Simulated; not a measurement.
Reaction (hydrogenolysis of a Ge–C bond): `[CH3][GeH2][C](=O)O` + H₂ → `[CH3][GeH3]` + `O=CO`

Isolated molecules relaxed with PBE0-D4/def2-TZVP; ΔE leaves out vibrations. CBS: MP2 limit from def2 TZ/QZ plus the TZ coupled-cluster correction, frozen cores. This one scheme is used for every species. Functionals use def2-TZVPP. B3LYP here is the variant with VWN-RPA as its local correlation; programs differ in this. For Ge outer-core shells are correlated without core-valence functions, which leaves a few kJ/mol of doubt a bond. Scalar relativity is left out up to krypton. Each species was taken in one conformer, which may not be the lowest.

CCSD(T)/CBS gives -34.8 kJ/mol.

(1) Another level gave -36.0 kJ/mol. Which?
A. CCSD(T)/def2-TZVPP
B. PBE-D4/def2-TZVPP
C. B3LYP/def2-TZVPP
D. HF/def2-TZVPP

Largest T1 diagnostic among the species: 0.016.

Answers

(1) A. CCSD(T)/def2-TZVPP -36.0, PBE-D4 -31.0, B3LYP -45.3, HF/def2-TZVPP -65.4 kJ/mol.

The D4 term adds +9.6 kJ/mol with B3LYP and +5.4 kJ/mol with PBE0; it sums over pairs of atoms, weighted by their polarisabilities, and B3LYP, whose exchange is more repulsive, gets the larger term. In def2-TZVPP, CCSD(T) changes the Hartree–Fock value by +29.4 kJ/mol (the triples alone add +6.1 kJ/mol) and MP2 changes it by +34.0 kJ/mol. From PBE to PBE0 (25 % exact exchange), in def2-TZVPP and without D4, ΔE moves by −6.9 kJ/mol.

CCSD(T)/CBS has its own doubt, a few kJ/mol and more with outer-core shells, so smaller differences from it don't rank the levels.

Wall-clock times of runs on species here (2 to 11 atoms): PBE-D4/def2-TZVPP single point (4 runs), 0.1 to 2.9 s each on 2 to 4 threads; PBE0-D4/def2-TZVPP single point (4 runs), 0.05 to 4 s each on 2 to 4 threads; CCSD(T)/def2-TZVPP single point (4 runs), 0.1 s to 5.6 min each on 2 to 4 threads; PBE0-D4/def2-TZVP vibrational analysis (3 runs), 0.15 to 84 s each on 2 threads. They ran on AMD EPYC or Arm Neoverse V1 (where recorded). Some hosts were shared, and the program was a development build.
